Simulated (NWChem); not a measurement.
```json
[
 {"": "A", "SMILES": "C/C=C/C#N", "formula": "C4H5N", "geometry optimised at": "PBE0/def2-SVP"},
 {"": "B", "SMILES": "CC#CCN", "formula": "C4H7N", "geometry optimised at": "B3LYP/6-31G* (spherical d)"},
 {"": "C", "SMILES": "CN1C=CC1", "formula": "C4H7N", "geometry optimised at": "B3LYP/6-31G* (spherical d)"},
 {"": "D", "SMILES": "N(/C)=C\\C=C", "formula": "C4H7N", "geometry optimised at": "B3LYP/6-31G* (spherical d)"}
]
```

### Question
Rank by dipole moment, lowest first, as NWChem gives it at B3LYP/def2-TZVP. Flexible species stand in one conformer each, which need not be the lowest.

### Answer
C (0.75 D), D (1.15 D), B (1.67 D), A (4.82 D)
